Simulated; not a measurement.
Reaction (silylene formation by 1,1-elimination): `C[SiH2]CB(F)F` → `CB(F)F` + `C[SiH]`

Computed with an electronic-structure code on PBE0-D4/def2-TZVP structures; ΔE is electronic, products minus reactants. CBS: MP2 limit from def2 TZ/QZ plus the TZ coupled-cluster correction, frozen cores. This one scheme is used for every species. Functionals use def2-TZVPP. Each species was taken in one conformer, which may not be the lowest.

`C[SiH2]CB(F)F`:

Cartesian coordinates in Å:
```
C -1.434 0.188 1.116
Si -0.799 -0.533 -0.485
C 1.092 -0.575 -0.511
B 1.705 0.836 -0.390
F 2.009 1.569 -1.451
F 1.917 1.410 0.786
H -2.527 0.202 1.127
H -1.081 1.213 1.254
H -1.095 -0.401 1.971
H -1.277 0.275 -1.641
H -1.295 -1.925 -0.659
H 1.388 -1.055 -1.447
H 1.397 -1.206 0.329
```

`CB(F)F`:

Z-matrix (Å, degrees):
```
C
B 1 1.555
H 1 1.089 2 112.8
H 1 1.093 2 110.5 3 122.5
H 1 1.095 2 109.6 3 -121.0
F 2 1.322 1 122.8 3 6.0
F 2 1.324 1 121.4 3 -174.5
```

`C[SiH]`:

```xyz
6

C    -0.284    0.428    0.126
Si    0.812   -1.012    0.680
H     0.253    1.039   -0.612
H    -0.616    1.069    0.944
H    -1.164    0.038   -0.402
H     0.999   -1.562   -0.736
```

CCSD(T)/CBS gives +58.0 kcal/mol.

Problem. Another level gave +61.4 kcal/mol. Which?
A. CCSD(T)/def2-TZVPP
B. CCSD/def2-TZVPP
C. PBE-D4/def2-TZVPP
D. r2SCAN/def2-TZVPP

Solution. D. r2SCAN 61.4, PBE-D4 57.7, CCSD(T)/def2-TZVPP 56.7, CCSD/def2-TZVPP 55.8 kcal/mol.

Largest T1 diagnostic among the species: 0.012.

In def2-TZVPP, CCSD(T) changes the Hartree–Fock value by +3.8 kcal/mol (the triples alone add +1.0 kcal/mol) and MP2 changes it by +8.3 kcal/mol. The D4 term adds +3.8 kcal/mol with B3LYP and +2.1 kcal/mol with PBE0; it sums over pairs of atoms, weighted by their polarisabilities, and B3LYP, whose exchange is more repulsive, gets the larger term. From PBE to PBE0 (25 % exact exchange), in def2-TZVPP and without D4, ΔE moves by +2.8 kcal/mol.

B3LYP here is the variant with VWN-RPA as its local correlation; programs differ in this.

CCSD(T)/CBS has its own doubt, a few kJ/mol and more with outer-core shells, so smaller differences from it don't rank the levels.

Wall times of runs on species here (6 to 13 atoms): PBE-D4/def2-TZVPP single point (3 runs), 1.1 to 5.5 s each on 2 to 4 threads, plus one NVIDIA H100 GPU for one of the runs; PBE0-D4/def2-TZVPP single point (3 runs), 0.9 to 3.6 s each on 2 to 4 threads, plus one NVIDIA H100 GPU for one of the runs; PBE0-D4/def2-TZVP relaxation (3 runs), 7.5 to 25 s each on 2 to 4 threads, plus one NVIDIA H100 GPU for one of the runs; PBE0-D4/def2-TZVP vibrational analysis (2 runs), 24 to 33 s each on 2 to 4 threads. They ran on AMD EPYC 7R13 or Arm Neoverse V1 (where recorded). Some hosts and some GPUs were shared with other jobs. The program was a development build.
